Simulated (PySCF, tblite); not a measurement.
Isomers of C9H10FP, one GFN2-xTB conformer each. Single-point energies are computed at PBE0/pcSseg-1 (PySCF, gas phase, no added dispersion term), electronic only.

Question: Rank them by PBE0/pcSseg-1 energy, lowest first (kJ/mol).
A. `[F:1][c:2]1[cH:3][cH:4][cH:5][cH:6][c:7]1[P:8]1[CH2:9][CH2:10][CH2:11]1` with C6–C7–P8–C9 -119°, C7–P8–C9–C10 83°, P8–C9–C10–C11 19°, C9–C10–C11–P8 -19°, C7–P8–C11–C10 -81°
B. `[CH3:1][CH2:2]/[CH:3]=[P:4]\[c:5]1[cH:6][cH:7][cH:8][c:9]([F:10])[cH:11]1` with C1–C2–C3–P4 -116°, C3–P4–C5–C6 -112°

Answer: A (0.0), B (25.0).

As drawn, the lower has a four-membered ring, which the higher lacks. GFN2-xTB itself gives, in the same order: 0.0, 52.8. Both levels put the same isomer lowest.

Q: Which frontier levels, dipoles and rotational constants go with these structures?

A: 
| SMILES | HOMO (eV, PBE0/pcSseg-1) | LUMO (eV) | dipole (D) | A, B, C (MHz) |
| --- | --- | --- | --- | --- |
| Fc1ccccc1P1CCC1 | -6.33 | -0.64 | 2.16 | 1750, 771.6, 621.9 |
| CC/C=P\c1cccc(F)c1 | -7.05 | -1.56 | 1.79 | 1353, 666.4, 522.5 |

Q: What happens when harmonic zero-point energies from GFN2-xTB frequencies are added?

A: 
| SMILES | ZPE (kJ/mol) | electronic (kJ/mol) | with ZPE (kJ/mol) |
| --- | --- | --- | --- |
| Fc1ccccc1P1CCC1 | 427.0 | 0.0 | 0.0 |
| CC/C=P\c1cccc(F)c1 | 424.6 | 25.0 | 22.6 |

The zero-point energies span 2.4 kJ/mol. The order is unchanged.

Wall times with 21 atoms in the input: PBE0/pcSseg-1 NMR shielding in PySCF (2 runs), 47 to 72 s each. They ran on one thread of Arm Neoverse V1 or Intel Xeon 6975P-C. Each time covers all that its run computed. The hosts were shared with other jobs.
